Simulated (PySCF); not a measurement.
The numbers are results of PBE-D3(BJ)/def2-TZVP // PBE-D3(BJ)/def2-SVP (PySCF), not measurements. Gas-phase values, no solvent. One relaxed conformer stands for a flexible species; it need not be the lowest. Excitations are Tamm–Dancoff values on a coarser integration grid. The basis has no diffuse functions, so Rydberg states are missing or too high.

Reference species: [Ga(Cl)3(H2O)] (neutral, multiplicity 1).

| Item | Result |
|---|---|
| HOMO | -7.52 eV |
| S1–T1 gap (TDA) | 0.28 eV |
| T1 excitation (TDA) | 5.13 eV |
| LUMO | -2.25 eV |

After one change: the HOMO rises by 0.24 eV; the S1–T1 gap (TDA) stays essentially unchanged; the T1 excitation (TDA) rises by 0.09 eV; the LUMO goes up by 0.34 eV.

**Question.** Which change was made? The new species is one of these.
(A) [Ga(Cl)3(CH3CN)]
(B) [Ga(Cl)3(O(CH3)2)]
(C) [Ga(Cl)3(pyridine)]
(D) [Ga(Cl)3(N(CH3)3)]

**Answer.** B, [Ga(Cl)3(O(CH3)2)]
